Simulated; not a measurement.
Ligand exchange: C3H7ClSn + CH3FO → C3H8OSn + CH2ClF

Species: C3H7ClSn `C[CH](C)[Sn][Cl]`, singlet; CH3FO `OCF`, singlet; C3H8OSn `C[CH](C)[Sn][OH]`, singlet; CH2ClF `FCCl`, singlet. The partners trade Cl for OH: Sn–Cl and C–OH bonds give way to Sn–OH and C–Cl.

Shapes, held fixed at every level: PBE0-D4/def2-TZVP. Flexible molecules stand in one conformer, not always the lowest. Programs: an electronic-structure code. The zero-point and thermal change to 298 K, harmonic and unscaled (PBE0-D4/def2-TZVP), is -5.7 kJ/mol.

```
               level                    kind  ΔH(298 K) (kJ/mol)  less CCSD(T)/def2-TZVPP core time (sum over the molecules)
         HF/def2-SVP            Hartree–Fock              +133.7                    +52.8                                  –
   PBE-D4/def2-TZVPP                     GGA               +77.6                     -3.3                               45 s
r2SCAN-D4/def2-TZVPP                meta-GGA               +81.4                     +0.5                               76 s
 BHLYP-D4/def2-TZVPP           global hybrid               +96.3                    +15.4                               51 s
  wB97M-V/def2-TZVPP  range-separated hybrid               +83.7                     +2.8                            2.9 min
        MP2/def2-SVP     perturbation theory               +98.6                    +17.7                                  –
  CCSD(T)/def2-TZVPP   coupled cluster or CI               +80.9                      0.0                             77 min
```

The highest level, CCSD(T)/def2-TZVPP, gives ΔH(298 K) = +80.9 kJ/mol; the levels span +77.6 to +133.7. The column of differences is taken from that level and isn't an error. No measured value is set beside it here. For atoms past krypton def2 sets carry core potentials with scalar relativity. Outer-core shells of Sn are correlated, in sets that cover them unevenly. Core time is wall time times threads, on shared x86 and Arm servers, and rough.

Cost: 28 timed runs behind this (inputs of 5 to 13 atoms) took 0.35 s to 5.2 min of wall time each (median 3 s), on 2 to 8 threads of Arm Neoverse V1 or Arm Neoverse V2 (where recorded). Of these: PBE-D4/def2-TZVPP single point (4 runs), 0.7 to 2.8 s each; r2SCAN-D4/def2-TZVPP single point (4 runs), 1.4 to 4.4 s each; wB97M-V/def2-TZVPP single point (4 runs), 2.4 to 10 s each; CCSD(T)/def2-TZVPP single point (4 runs), 2.4 s to 5.2 min each. Each time covers all that its run computed. Some hosts were shared, so the times are rough. The program was a development build.
